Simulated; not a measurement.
`[SiH3]O[AsH2]` + `ClC[TeH]` → `[SiH3][Te]CCl` + `O[AsH2]`  (ligand exchange at the Si–O bond)

Computed with an electronic-structure code on PBE0-D4/def2-TZVP structures; ΔE is electronic, products minus reactants. CCSD(T)/CBS is the MP2 limit (def2-TZVPP, def2-QZVPP) plus CCSD(T) − MP2 in def2-TZVPP, frozen cores. DFT in def2-TZVPP. Elements past krypton have def2 core potentials. For As, Te outer-core shells are correlated without core-valence functions, which leaves a few kJ/mol of doubt a bond. Scalar relativity is left out up to krypton. Each species was taken in one conformer, which may not be the lowest.

Problem. Is it downhill or uphill in electronic energy at CCSD(T)/CBS, and by how much? (Estimate.)

Solution. The calculation gave: Uphill: ΔE = +0.33 eV.

Problem. What do these levels give: LDA (SPW92), revPBE-D4, B2PLYP, revPBE, MP2/def2-TZVPP, CCSD/def2-TZVPP? (Best estimate.)

Solution. The calculation gave: LDA (SPW92) 0.23, revPBE-D4 0.18, B2PLYP 0.40, revPBE 0.17, MP2/def2-TZVPP 0.35, CCSD/def2-TZVPP 0.43 eV.

Largest T1 diagnostic among the species: 0.012.

In def2-TZVPP, CCSD(T) changes the Hartree–Fock value by −0.19 eV (the triples alone add −0.04 eV) and MP2 changes it by −0.23 eV. At CCSD(T), def2-SVP lies +0.05 eV from the extrapolated value and def2-TZVPP +0.06 eV. From PBE to PBE0 (25 % exact exchange), in def2-TZVPP and without D4, ΔE moves by +0.05 eV.

Wall times of runs on species here (5 to 9 atoms): revPBE-D4/def2-TZVPP single point (4 runs), 0.9 to 2.6 s each; PBE0-D4/def2-TZVPP single point (4 runs), 1.1 to 3.5 s each; PBE0-D4/def2-TZVP relaxation (4 runs), 8 s to 1.7 min each; PBE0-D4/def2-TZVP vibrational analysis (4 runs), 28 s to 2.4 min each. They ran on 2 to 4 threads of Arm Neoverse V1. The hosts were shared, so the times are rough. The program was a development build.
